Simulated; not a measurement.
Input and output for Au(NCMe)Cl (C₂H₃AuClN).

```yaml
crystal:
  periodic: [false, false, false]
  atoms:
    - {symbol: Au, position_ang: [-0.011572, 0.002647, -2.790472]}
    - {symbol: N, position_ang: [-0.011550, -0.007010, -0.807598]}
    - {symbol: C, position_ang: [-0.003527, -0.004459, 0.345555]}
    - {symbol: C, position_ang: [0.006355, -0.002739, 1.791828]}
    - {symbol: H, position_ang: [0.270351, 0.998079, 2.163551]}
    - {symbol: H, position_ang: [0.744717, -0.728713, 2.162332]}
    - {symbol: H, position_ang: [-0.987990, -0.276079, 2.173958]}
    - {symbol: Cl, position_ang: [-0.006775, 0.018274, -5.039134]}
basis:
  gaussian: {orbitals: def2-SVPD, point_charges: [{charge: 1.00, position_ang: [4.298, 0.525, 0.354]}]}
hamiltonian: {xc: {name: B2GP-PLYP}}
scf: {lower_state_search: full}
```

```sh
$ dft run in.yaml --threads 4 --pin off --events-out ev --progress --plain --max-ram 3916MiB
```

Shortened log:

```
Functional definition: B2GP-PLYP
1411 factors; integrals over basis functions are off by at most 8.7e-4 eV
mean field evaluation 1: about -19792.8238 eV, gradient 3.1e1 eV
mean field evaluation 2: about -19793.3227 eV, gradient 3.1e1 eV
mean field evaluation 4: about -19795.6189 eV, gradient 7.2e0 eV
mean field evaluation 8: about -19795.7433 eV, gradient 5.5e-1 eV
mean field evaluation 16: about -19795.7440 eV, gradient 3.5e-4 eV
mean field evaluation 32: about -19795.7426 eV, gradient 7.1e-1 eV
mean field evaluation 64: about -19795.7440 eV, gradient 2.5e-3 eV
mean field -19795.74404865 eV, -727.4801757506 hartree, gradient 4.3e-6 eV, S^2 0.000000; 2 other end points of the search recorded, 0 dependent functions left out
8 core orbitals not correlated: weight in the atoms' cores, before any rotation towards them, 1.000 or more for the frozen orbitals, at most 0.000 for the correlated occupied ones
reference -19795.74417684 eV, -727.4801804615 hartree; 21, 21 occupied and 117, 117 virtual orbitals, 1411 factors
second order -30.76738465 eV of doubles, -0.00000000 eV of singles
Total energy: -19806.82043531 eV, -727.8872254527 hartree
```

Run time 5.5 s (4 threads of Arm Neoverse V2 on a shared host).

In the def2 sets Au takes a core potential; there is no spin–orbit coupling. Correlated methods freeze 8 core orbitals; core or outer-core shells of Au are correlated, in sets that lack core-valence functions.
